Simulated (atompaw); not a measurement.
promethium PAW (atompaw): all-electron and pseudo phase curves

```
Element                 : Pm
Generator               : atompaw 4.2.0.5
Type                    : PAW
Functional              : PBE
Relativity              : scalar-relativistic
Frozen core             : [Kr] 4d10 4f4
Valence charge          : 11
Reference configuration : 5s2 5p6 5d1.5 6s1.5 6p0
Partial waves           : 5s (bound): rc 2.55 bohr; 6s (bound): rc 3.00 bohr; 5p (bound): rc 2.10 bohr; 6p (bound, empty): rc 3.00 bohr; 5d (bound): rc 3.00 bohr; 5d channel at 2.7 Ry: rc 3.00 bohr
Local potential         : bessel scheme, radius 2.60 bohr
Core correction         : smooth core density matched at 2.70 bohr
Augmentation charge     : sinc compensation charge, radius 2.55 bohr; PAW radius 3.00 bohr; waves and projectors: custom rrkj vanderbiltortho
```

The phase is arctan(r·u′/u) with u = r·R(r), unwrapped; energies in Ry, scanned from -5 to 5 Ry. A pole is an energy at which the radial function vanishes at the test radius. The pseudo phase is shifted by a multiple of π to meet the all-electron one at the reference energy, and phase errors are pseudo minus all-electron; the curves can meet again beyond the range given. Levels narrower than the energy grid can be missing from the lists of poles.

Problem. For each channel, where are the poles, and over which energies does the pseudopotential scatter like the atom?

Solution.

| channel | radius (bohr) | reference energy (Ry) | poles, all-electron | poles, pseudo | unbroken range about the reference energy with phases within 0.05 rad | phase error 1 Ry above the reference energy (rad) |
| --- | --- | --- | --- | --- | --- | --- |
| s | 3.02 | -0.27 | -3.21, 2.43 | -3.21, 2.25 | below 3.3 | -0.009 |
| p | 3.02 | -0.09 | -1.65, 3.66 | -1.65, 4.55 | below 0.9 | +0.054 |
| d | 3.02 | -0.17 | 0.55 | 0.56 | the whole range | +0.003 |

Phases in the s channel:

```
E (Ry)  all-electron  pseudo
 -5.00         1.402   1.401
 -4.52         1.388   1.387
 -4.04         1.366   1.365
 -3.56         1.299   1.298
 -3.08        -1.691  -1.692
 -2.60        -1.773  -1.774
 -2.12        -1.816  -1.817
 -1.64        -1.868  -1.869
 -1.16        -1.949  -1.950
 -0.68        -2.109  -2.110
 -0.20        -2.556  -2.556
  0.28        -3.706  -3.712
  0.76        -4.326  -4.335
  1.24        -4.531  -4.541
  1.72        -4.629  -4.641
  2.20        -4.689  -4.707
  2.68        -4.735  -4.760
  3.16        -4.775  -4.815
  3.64        -4.816  -4.889
  4.12        -4.864  -5.032
  4.60        -4.934  -5.569
```

Time and hardware: the atompaw run behind this needed 14 s of wall time on one thread (processor not recorded).
